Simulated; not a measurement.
# Nudged elastic band run: ClF$_{2}$H$_{5}$Sn

Input:

```yaml
crystal:
  periodic: [false, false, false]
  atoms:
    - { symbol: Sn, position_ang: [-0.992941, -1.144193, -0.061047] }
    - { symbol: Cl, position_ang: [1.454437, -1.178079, -0.149584] }
    - { symbol: H, position_ang: [-1.271188, -2.85505, -0.002798] }
    - { symbol: H, position_ang: [-1.415666, -0.399431, 1.425214] }
    - { symbol: H, position_ang: [-1.544783, -0.476815, -1.540181] }
    - { symbol: H, position_ang: [0.402451, 1.89012, 0.003492] }
    - { symbol: F, position_ang: [-0.520365, 1.726782, -0.206377] }
    - { symbol: H, position_ang: [1.938274, 0.740473, 0.197106] }
    - { symbol: F, position_ang: [1.94968, 1.696293, 0.333977] }
basis:
  gaussian: { orbitals: def2-SVP }
hamiltonian:
  xc: revpbe
  dispersion: d4
neb:
  order_check: false
  images: 5
  f_tol: 0.05
  max_iterations: 60
  final_atoms:
    - { symbol: Sn, position_ang: [-1.31289736, -0.69030246, -0.19088969] }
    - { symbol: Cl, position_ang: [2.11528916, -1.0228637, 0.72784445] }
    - { symbol: H, position_ang: [-0.63512165, -2.07005143, -0.95193866] }
    - { symbol: H, position_ang: [-1.09495158, -0.49899932, 1.5009144] }
    - { symbol: H, position_ang: [-2.92425724, -0.33972085, -0.71193655] }
    - { symbol: H, position_ang: [0.75476651, 1.57868561, -0.28225232] }
    - { symbol: F, position_ang: [-0.35175199, 0.88807309, -1.02488637] }
    - { symbol: H, position_ang: [1.97981145, 0.29875366, 0.61088758] }
    - { symbol: F, position_ang: [1.4690117, 1.8565254, 0.32205918] }
  initial_path:
    images:
      - { positions_ang: [[-0.992941, -1.144193, -0.061047], [1.454437, -1.178079, -0.149584], [-1.271188, -2.85505, -0.002798], [-1.415666, -0.399431, 1.425214], [-1.544783, -0.476815, -1.540181], [0.402451, 1.89012, 0.003492], [-0.520365, 1.726782, -0.206377], [1.938274, 0.740473, 0.197106], [1.94968, 1.696293, 0.333977]] }
      - { positions_ang: [[-1.05712348, -1.06444717, -0.0590705], [1.47050788, -1.1067682, 0.16283071], [-1.08175528, -2.67756189, -0.29736132], [-1.41388494, -0.55274865, 1.49490243], [-1.86151496, -0.37645276, -1.31415185], [0.52283855, 1.79809861, -0.14403305], [-0.43505541, 1.52036086, -0.39721582], [1.94708878, 0.72698716, 0.30461879], [1.90879787, 1.73263205, 0.24928261]] }
      - { positions_ang: [[-1.12130596, -0.98470135, -0.057094], [1.48657876, -1.0354574, 0.47524542], [-0.89232256, -2.50007378, -0.59192464], [-1.41210387, -0.70606631, 1.56459085], [-2.17824692, -0.27609051, -1.08812269], [0.64322609, 1.70607721, -0.29155811], [-0.34974583, 1.31393971, -0.58805464], [1.95590357, 0.71350132, 0.41213158], [1.86791573, 1.7689711, 0.16458823]] }
      - { positions_ang: [[-1.18548844, -0.90495552, -0.0551175], [1.50264965, -0.96414659, 0.78766014], [-0.70288984, -2.32258568, -0.88648795], [-1.41032281, -0.85938396, 1.63427928], [-2.49497889, -0.17572827, -0.86209354], [0.76361364, 1.61405582, -0.43908316], [-0.26443624, 1.10751857, -0.77889346], [1.96471835, 0.70001548, 0.51964437], [1.8270336, 1.80531016, 0.07989384]] }
      - { positions_ang: [[-1.22795808, -0.8334045, -0.1003749], [1.70686282, -0.98371896, 0.76772157], [-0.68030044, -2.23840759, -0.90830486], [-1.30519907, -0.73925575, 1.58982432], [-2.63807167, -0.23039247, -0.81204121], [0.76066459, 1.60226575, -0.38680621], [-0.29354149, 1.03437008, -0.8608911], [1.96974938, 0.56626154, 0.55005877], [1.70769296, 1.8223819, 0.16061562]] }
      - { positions_ang: [[-1.27042772, -0.76185348, -0.1456323], [1.91107599, -1.00329133, 0.74778301], [-0.65771105, -2.15422951, -0.93012176], [-1.20007533, -0.61912753, 1.54536936], [-2.78116445, -0.28505666, -0.76198888], [0.75771555, 1.59047568, -0.33452927], [-0.32264674, 0.96122158, -0.94288873], [1.97478042, 0.4325076, 0.58047318], [1.58835233, 1.83945365, 0.2413374]] }
      - { positions_ang: [[-1.31289736, -0.69030246, -0.19088969], [2.11528916, -1.0228637, 0.72784445], [-0.63512165, -2.07005143, -0.95193866], [-1.09495158, -0.49899932, 1.5009144], [-2.92425724, -0.33972085, -0.71193655], [0.75476651, 1.57868561, -0.28225232], [-0.35175199, 0.88807309, -1.02488637], [1.97981145, 0.29875366, 0.61088758], [1.4690117, 1.8565254, 0.32205918]] }
```

Run as:

```bash
$ dft run input.yaml --threads 2 --pin off --max-ram 3072MiB --backend cpu --events-out ev --progress --plain --runs-dir out
```

Output, in part (warnings, iteration lines, the closing report on the highest movable image, with atoms numbered from 0):

```
NEB end point (image 0): max|allowed force component| = 1.024e-2 eV/Å (the criterion of neb.relax_end_points is 1.000e-2)
NEB end point (image 6): max|allowed force component| = 2.012e-2 eV/Å (the criterion of neb.relax_end_points is 1.000e-2)
NEB iter   1: max|band force component| = 1.595e0 eV/Å  barrier→ = 0.8846 eV  barrier← = 0.6327 eV  Δτ_max = 0.2000 Å  (177 SCF iters)
NEB iter   2: max|band force component| = 1.091e0 eV/Å  barrier→ = 0.6432 eV  barrier← = 0.3913 eV  Δτ_max = 0.2000 Å  (153 SCF iters)
NEB iter   3: max|band force component| = 6.436e-1 eV/Å  barrier→ = 0.5771 eV  barrier← = 0.3252 eV  Δτ_max = 0.1061 Å  (137 SCF iters)
NEB iter   4: max|band force component| = 4.365e-1 eV/Å  barrier→ = 0.4982 eV  barrier← = 0.2463 eV  CI = image 3  Δτ_max = 0.1934 Å  (136 SCF iters)
NEB iter   5: max|band force component| = 5.426e-1 eV/Å  barrier→ = 0.5397 eV  barrier← = 0.2878 eV  CI = image 3  Δτ_max = 0.0696 Å  (136 SCF iters)
NEB iter   6: max|band force component| = 3.966e-1 eV/Å  barrier→ = 0.5317 eV  barrier← = 0.2797 eV  CI = image 3  Δτ_max = 0.0663 Å  (135 SCF iters)
NEB iter   7: max|band force component| = 3.295e-1 eV/Å  barrier→ = 0.5270 eV  barrier← = 0.2751 eV  CI = image 3  Δτ_max = 0.0344 Å  (136 SCF iters)
NEB iter   8: max|band force component| = 1.989e-1 eV/Å  barrier→ = 0.5258 eV  barrier← = 0.2739 eV  CI = image 3  Δτ_max = 0.0389 Å  (137 SCF iters)
NEB iter   9: max|band force component| = 8.168e-2 eV/Å  barrier→ = 0.5251 eV  barrier← = 0.2731 eV  CI = image 3  Δτ_max = 0.0372 Å  (136 SCF iters)
NEB iter  10: max|band force component| = 5.411e-2 eV/Å  barrier→ = 0.5249 eV  barrier← = 0.2729 eV  CI = image 3  Δτ_max = 0.0117 Å  (137 SCF iters)
NEB iter  11: max|band force component| = 1.814e-2 eV/Å  barrier→ = 0.5248 eV  barrier← = 0.2728 eV  CI = image 3  Δτ_max = 0.0000 Å  (256 SCF iters)
Total energy: -23858.69118038 eV, -876.7907288774 hartree
Atom 0 at    -1.104140    -0.809182    -0.063710 Å, force    -0.005975    -0.000315    -0.000986 eV/Å
Atom 1 at     1.588107    -0.913250     0.670196 Å, force     0.004572    -0.004887     0.000393 eV/Å
Atom 2 at    -0.639979    -2.284921    -0.826139 Å, force    -0.000518     0.004710     0.003710 eV/Å
Atom 3 at    -1.408833    -0.735307     1.628671 Å, force     0.003056    -0.001145    -0.001427 eV/Å
Atom 4 at    -2.483682    -0.190914    -0.929558 Å, force     0.001809    -0.003107     0.002846 eV/Å
Atom 5 at     0.715496     1.490672    -0.342452 Å, force    -0.011752     0.003715    -0.007703 eV/Å
Atom 6 at    -0.277333     1.097459    -0.737724 Å, force     0.013511     0.002535    -0.001867 eV/Å
Atom 7 at     1.859381     0.626410     0.452856 Å, force    -0.009004     0.000864    -0.002916 eV/Å
Atom 8 at     1.750882     1.719132     0.147662 Å, force     0.004300    -0.002370     0.007949 eV/Å
Dipole moment:    -0.427131    -0.140540    -0.021582 e Å
```

It converged. A vibrational analysis at the climbing image gives one clearly imaginary mode, 337i cm⁻¹: a first-order saddle point. The orbitals stay closed-shell, which can raise the energy where a bond breaks towards radicals; this wasn't checked here.

Final band (atoms are numbered from 1 in the order of the input):

```tsv
image	path coordinate (Å)	energy (kcal/mol)	Sn1–Cl2 (Å)	H6–F7 (Å)	H8–F9 (Å)
0	0.00	0.0	2.45	0.96	0.97
1	0.82	2.1	2.46	0.96	0.97
2	1.64	7.2	2.53	0.98	0.99
3	2.46	12.1	2.79	1.14	1.14
4	2.91	8.2	3.10	1.39	1.46
5	3.36	6.0	3.45	1.49	1.63
6	3.82	5.8	3.56	1.50	1.66
```

Run time: 93 s on 2 threads of Arm Neoverse V1 (shared host), peak memory 0.14 GiB.
